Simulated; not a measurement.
Values are calculated unless marked as measured or tabulated.
The mean radii <r> (bohr) of the occupied orbitals of an atom or ion are listed with their occupations. Level of theory: non-relativistic Kohn-Sham, PBE, spin-polarised, spherical densities, point nucleus (a radial shooting solver on a logarithmic mesh with Libxc functionals).

| orbital | occ. | <r> |
|---|---|---|
| 1s up | 1 | 0.01526 |
| 1s down | 1 | 0.01526 |
| 2s up | 1 | 0.06349 |
| 2s down | 1 | 0.06349 |
| 2p up | 3 | 0.05348 |
| 2p down | 3 | 0.05347 |
| 3s up | 1 | 0.1529 |
| 3s down | 1 | 0.1529 |
| 3p up | 3 | 0.1443 |
| 3p down | 3 | 0.1443 |
| 3d up | 5 | 0.1242 |
| 3d down | 4 | 0.1242 |

Name the element and its charge. Open shells, if any, are filled with parallel spins first.

Answer. Z = 99, einsteinium, charge +72: Es72+ in [Ar] 3d9. The 1s radius gives Z: for a bare nucleus <r> = 1.5/Z, 0.01515 bohr for Z = 99, and screening makes it slightly larger (0.01526 here). The occupations add up to 27, and the charge is Z minus that.

Run time: the calculation behind this took 0.15 s on one thread (processor not recorded).
